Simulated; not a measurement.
Someone meant to run BLYP/3-21G on ClCrO2 (SMILES [O]=[Cr+](=[O])[Cl]), charge +1, singlet, at a GFN2-xTB geometry (such geometries of metal compounds can be far from the true shape) (the multiplicity is a formal guess).

Here is a job for the program.
Input:
```yaml
crystal:
  periodic: [false, false, false]
  atoms:
    - {symbol: Cr, position_ang: [0.30551309, -0.01734383, 0.39439997]}
    - {symbol: O, position_ang: [1.49897309, -0.68849015, -0.32476441]}
    - {symbol: O, position_ang: [-0.54284806, -0.99267836, 1.24350979]}
    - {symbol: Cl, position_ang: [-0.88125379, 0.81562353, -0.98915073]}
basis:
  gaussian:
  orbitals: 3-21G.json
hamiltonian:
  xc: blyp
total_charge: 1
```
The basis file holds 3-21G in the JSON format of the Basis Set Exchange.

It wrote (shortened):

```
Error: YAML parse error: error: line 9 column 11: `gaussian:` is empty; name the basis at `orbitals`, or remove the key
  --> <input>:9:11
   |
 7 |     - {symbol: Cl, position_ang: [-0.88125379, 0.81562353, -0.98915073]}
 8 | basis:
 9 |   gaussian:
   |           ^ `gaussian:` is empty; name the basis at `orbitals`, or remove the key
10 |   orbitals: 3-21G.json
11 | hamiltonian:
   |
```

Q: Diagnose this run.

A: The block under gaussian lost its indent. The program stops before any SCF cycle: `Error: YAML parse error: error: line 9 column 11: 'gaussian:' is empty; name the basis at 'orbitals', or remove the key`. Mend: indent orbitals under gaussian.
Input:
```diff
   gaussian:
-  orbitals: 3-21G.json
+    orbitals: 3-21G.json
 hamiltonian:
```
The mended run converges to -1646.84533 Eh.
